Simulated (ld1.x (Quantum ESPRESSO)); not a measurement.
Cf (Z = 98): PAW pseudisation with PBE, scalar-relativistic reference atom.

ld1.x (Quantum ESPRESSO) 7.5 input, shortened:

```
&input
   title='Cf', zed=98., rel=1, dft='PBE', iswitch=3,
   config='[Rn] 5f9 6d1 7s2 7p0'
 /
 &inputp
   pseudotype=3, lpaw=.true., tm=.true., lloc=-2, rcloc=2.05,
   nlcc=.true., new_core_ps=.true.,
   which_augfun='BESSEL', rmatch_augfun=1.70
 /
6
6S  1  0   2.00   0.00  1.65  1.90  0.0
7S  2  0   2.00   0.00  1.65  1.90  0.0
6P  2  1   6.00   0.00  2.10  2.30  0.0
7P  3  1   0.00   0.00  2.10  2.30  0.0
6D  3  2   1.00   0.00  1.90  2.25  0.0
6D  3  2   0.00   0.25  1.90  2.25  0.0
 &test
   configts(1)='6s2 6p6 6d1 7s2 7p0'
 /
```

All-electron outer shells of the reference configuration (PBE, scalar-relativistic, ld1.x):

```tsv
shell	level (eV)	outermost node (bohr)	outermost maximum (bohr)
5d	-131.68	0.39	0.71
6s	-60.13	0.69	1.18
6p	-27.11	0.79	1.42
5f	-8.32	0.38	0.86
7s	-4.69	1.54	3.13
6d	-1.81	0.94	2.20
7p	-1.10	2.00	4.72
```

Q: Estimate the cutoffs (Ry, on a coarse ladder) from which the occupation-weighted sum of valence levels, in a spherical-Bessel basis at the reference potential, stays within 10 and 1 mRy of its value at 400 Ry.

A: 18 Ry and 30 Ry.

Q: Does the potential have ghost states?

A: No extra level below or beside the all-electron valence levels (s, p, d, f tested).

Q: Is the overlap operator S = 1 + Σ q|β⟩⟨β| positive definite (Bessel basis up to 400 Ry)?

A: Barely: its lowest eigenvalue is 0.004 (p channel).

Q: Tests: 6s2 6p6 6d1 7s1 7p0; 6s2 6p6 6d1 7s0 7p0; 6s2 6p6 6d0 7s0 7p0; 6s1 6p6 6d1 7s2 7p0; 6s2 6p6 6d1 7s1 7p1; 6s2 6p6 6d0 7s2 7p0; 6s2 6p6 6d1 7s0 7p1. Which has the largest error in its energy relative to the reference configuration, and how large is it?

A: 6s1 6p6 6d1 7s2 7p0, with -599 meV (all-electron minus pseudo) on +65.58 eV.

The calculation behind this took 3.1 s on one thread (processor not recorded).
